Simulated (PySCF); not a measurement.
Heteroatom series: benzo-fused heterole. Isolated molecules, 0 K electronic values unless said otherwise. Strings in code marks are SMILES.

The four lowest singlet excitations (Tamm–Dancoff). Computed with PBE0-D3(BJ)/def2-TZVP // PBE0-D3(BJ)/def2-SVP in PySCF. Excitations are Tamm–Dancoff values on a coarser integration grid. The basis has no diffuse functions, so Rydberg states are missing or too high.

| state | energy (eV) | wavelength (nm) | oscillator strength |
|---|---|---|---|
| S1 | 4.99 | 248 | 0.060 |
| S2 | 5.04 | 246 | 0.061 |
| S3 | 5.93 | 209 | 0.000 |
| S4 | 6.40 | 194 | 0.214 |

### Question
Identify which member gives these states.
(A) `F[Si]1(F)C=Cc2ccccc21`
(B) `c1ccc2[nH]ccc2c1`
(C) `B1C=Cc2ccccc21`
(D) `[CH]1=Cc2cccc[c]2[GaH]1`

### Answer
B, `c1ccc2[nH]ccc2c1`
